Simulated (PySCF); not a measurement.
Compound: C₆H₁₀F₂.
Cartesian coordinates in Å at the GFN2-xTB level; atoms count from 1:
```xyz
18
C6H10F2 angstrom
C     -1.9643    0.9440   -0.0900
C     -1.8556   -0.5323   -0.4486
C     -0.6742   -1.2102    0.2594
C      0.6335   -0.6489   -0.1886
F      0.9494   -0.9309   -1.4784
C      1.4938    0.0838    0.5098
C      2.7950    0.6511    0.0638
F      1.1813    0.3672    1.7995
H     -1.0819    1.4866   -0.4221
H     -2.0563    1.0688    0.9867
H     -2.8366    1.3865   -0.5651
H     -2.7729   -1.0481   -0.1591
H     -1.7347   -0.6411   -1.5283
H     -0.6859   -2.2789    0.0295
H     -0.7591   -1.0795    1.3383
H      3.5996    0.2725    0.6935
H      2.7770    1.7366    0.1578
H      2.9831    0.3790   -0.9698
```

Theory: TDDFT PBE0/def2-SVPD, vertical, gas phase, core orbitals frozen in the response in PySCF.

Computed states:

| state | E (eV) | f |
| --- | --- | --- |
| S1 | 6.39 | 0.016 |
| S2 | 6.93 | 0.244 |
| S3 | 6.97 | 0.012 |
| S4 | 7.44 | 0.089 |
| S5 | 7.46 | 0.135 |
| S6 | 7.81 | 0.0020 |

Each state is given a Gaussian of 0.3 eV full width at half maximum, with ε(max) = 2.175×10⁸ f / Δν̃ (Δν̃ the width in cm⁻¹). The width is an assumption, not a result. The curve ends short of the highest state used, and states not computed would add to its high-energy end.

Question: Give the broadened spectrum and its maxima.

Answer: 
| E (eV) | ε (L mol⁻¹ cm⁻¹) |
| --- | --- |
| 5.94 | 3 |
| 5.99 | 11 |
| 6.05 | 44 |
| 6.10 | 116 |
| 6.16 | 298 |
| 6.21 | 553 |
| 6.27 | 948 |
| 6.32 | 1255 |
| 6.38 | 1435 |
| 6.44 | 1325 |
| 6.49 | 1086 |
| 6.55 | 892 |
| 6.60 | 1143 |
| 6.66 | 2548 |
| 6.71 | 5179 |
| 6.77 | 10370 |
| 6.82 | 15726 |
| 6.88 | 21189 |
| 6.94 | 22901 |
| 6.99 | 20661 |
| 7.05 | 15024 |
| 7.10 | 10046 |
| 7.16 | 6155 |
| 7.21 | 5602 |

Maxima: 194 nm (6.39 eV), ε about 1400, made up of S1 (100%); 179 nm (6.93 eV), ε about 23000, made up of S2 (95%) (ε in L mol⁻¹ cm⁻¹; maxima over ε = 5, shares over 10%). At its high-energy end, 7.21 eV, the curve is still rising (ε about 5600, from S2, S4 and S5).

Question: What would ε be at 6.93 eV, the highest of these maxima, with half the width (0.15 eV)?

Answer: About 45600 L mol⁻¹ cm⁻¹ against 23000, a factor of about 1.99; a lone state at its own centre would give exactly 2.

Question: On this curve, what absorbance would a 10⁻⁴ mol/L sample give at 193 nm over a 1 cm path?

Answer: 193 nm is 6.424 eV, where ε is about 1400 L mol⁻¹ cm⁻¹, so A = ε c l ≈ 0.14 (Beer–Lambert, with the gas-phase spectrum and the assumed width).

Question: Coming from long wavelengths, where does ε first pass 100 L mol⁻¹ cm⁻¹?

Answer: At about 203 nm (6.09 eV), 0.29 eV below S1.

On one thread, Arm Neoverse V1 (aarch64), no GPU, shared host, this took 61 s wall and 0.99 GiB of memory at its peak.

One conformer stands for the species.
